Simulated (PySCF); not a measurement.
**Ti(OiPr)(NMe2)3: computed shieldings and shifts**

Ti(OiPr)(NMe2)3, C9H25N3OTi, point group C1.

Geometry:
```tsv
atom	x (Å)	y (Å)	z (Å)
Ti1	-0.037	-0.196	-0.320
O2	0.278	0.036	1.431
C3	0.672	0.318	2.735
C4	-0.551	0.368	3.638
C5	1.473	1.610	2.773
H6	1.327	-0.507	3.084
H7	-1.221	1.183	3.321
H8	-0.268	0.538	4.688
H9	-1.109	-0.578	3.575
H10	2.349	1.538	2.112
H11	0.849	2.450	2.428
H12	1.825	1.833	3.792
N13	1.536	-0.180	-1.365
C14	2.405	0.949	-1.162
C15	2.049	-1.161	-2.278
H16	3.389	0.657	-0.741
H17	1.950	1.672	-0.463
H18	2.602	1.495	-2.107
H19	1.349	-2.004	-2.360
H20	2.196	-0.739	-3.293
H21	3.031	-1.560	-1.952
N22	-1.171	1.145	-1.025
C23	-1.043	1.844	-2.273
C24	-2.265	1.606	-0.212
H25	-1.955	1.742	-2.896
H26	-0.196	1.445	-2.850
H27	-0.877	2.932	-2.129
H28	-2.312	1.044	0.735
H29	-2.171	2.681	0.047
H30	-3.241	1.479	-0.721
N31	-0.864	-1.862	-0.642
C32	-0.430	-2.991	0.136
C33	-1.960	-2.146	-1.526
H34	-1.249	-3.410	0.756
H35	0.385	-2.703	0.820
H36	-0.052	-3.814	-0.503
H37	-2.267	-1.235	-2.059
H38	-1.690	-2.911	-2.283
H39	-2.842	-2.538	-0.979
```

GIAO calculations in PySCF 2.14 on the PBE0-D3(BJ)/def2-SVP structure: isolated species, non-relativistic, equivalent atoms averaged; basis pcSseg-1 (pcSseg-2 on Ti).

Task: Give the isotropic shieldings (ppm) with B3LYP, PBE, PBE0.

Result: 
```csv
atoms,environment,B3LYP,PBE,PBE0
Ti1,"Ti bonded to 3 N, O",-494,-540,-442
O2,"oxygen bonded to C, Ti",13.5,3.9,26.5
N13/N22/N31,"nitrogen bonded to 2 C, Ti",11.7,22.2,25.0
C3,"carbon bonded to 2 C, O, H",101.0,100.1,108.2
C14/C15/C23/C24/C32/C33,"carbon bonded to N, 3 H",133.4,133.3,139.4
C4/C5,"carbon bonded to C, 3 H",149.8,150.7,155.7
H6,"hydrogen on a carbon bonded to 2 C, O",27.05,26.59,26.96
H16/H17/H18/H19/H20/H21/H25/H26/H27/H28/H29/H30/H34/H35/H36/H37/H38/H39,hydrogen on a carbon bonded to N,28.37,28.10,28.29
H7/H8/H9/H10/H11/H12,hydrogen on a carbon bonded to C,30.16,29.97,30.06
HOMO–LUMO gap (eV),–,5.15,3.43,5.60
```

Task: And the chemical shifts, against references computed in the same way?

Result: 
| atoms | nucleus, reference | B3LYP | PBE | PBE0 |
| --- | --- | --- | --- | --- |
| Ti1 | 49Ti, TiCl4 | -508 | -447 | -498 |
| O2 | 17O, H2O | 320.5 | 330.7 | 308.1 |
| N13/N22/N31 | 15N, NH3 | 251.8 | 242.8 | 240.6 |
| C3 | 13C, TMS | 78.2 | 79.9 | 76.2 |
| C14/C15/C23/C24/C32/C33 | 13C, TMS | 45.8 | 46.8 | 45.0 |
| C4/C5 | 13C, TMS | 29.4 | 29.3 | 28.8 |
| H6 | 1H, TMS | 4.34 | 4.60 | 4.31 |
| H16/H17/H18/H19/H20/H21/H25/H26/H27/H28/H29/H30/H34/H35/H36/H37/H38/H39 | 1H, TMS | 3.01 | 3.09 | 2.98 |
| H7/H8/H9/H10/H11/H12 | 1H, TMS | 1.23 | 1.22 | 1.21 |

Task: Which part of the shielding of Ti1 depends on the functional?

Result: Diamagnetic: B3LYP 1621, PBE 1623, PBE0 1620 ppm; paramagnetic: B3LYP -2115, PBE -2164, PBE0 -2063 ppm. The diamagnetic part, set mainly by inner electrons, hardly moves; the paramagnetic part goes with low-lying magnetically allowed excitations and carries the spread.

The averaged H atoms aren't alike in the static structure (σ from 27 to 29 ppm); the average presumes fast exchange among these sites. Unscaled 17O shifts of doubly bonded oxygen tend to come out too high, by tens of ppm or more. Experimental scales use liquid or dissolved standards, which lie at an offset from isolated NH3 (liquid NH3: subtract about 20 ppm) and H2O (liquid H2O: subtract about 36 ppm). Unscaled 15N shifts of sp2 nitrogen come out 20 to 40 ppm too high even then.

Wall time of the runs with 39 atoms in the input: B3LYP/pcSseg-1 Ti:pcSseg-2 NMR shielding, 4.3 min; PBE0/pcSseg-1 Ti:pcSseg-2 NMR shielding, 6.1 min; PBE/pcSseg-1 Ti:pcSseg-2 NMR shielding, 6.4 min. They ran on 2 threads of Intel Xeon Platinum 8259CL. The times give a sense of scale, and aren't a controlled comparison. The hosts were shared with other jobs, which can slow a run.
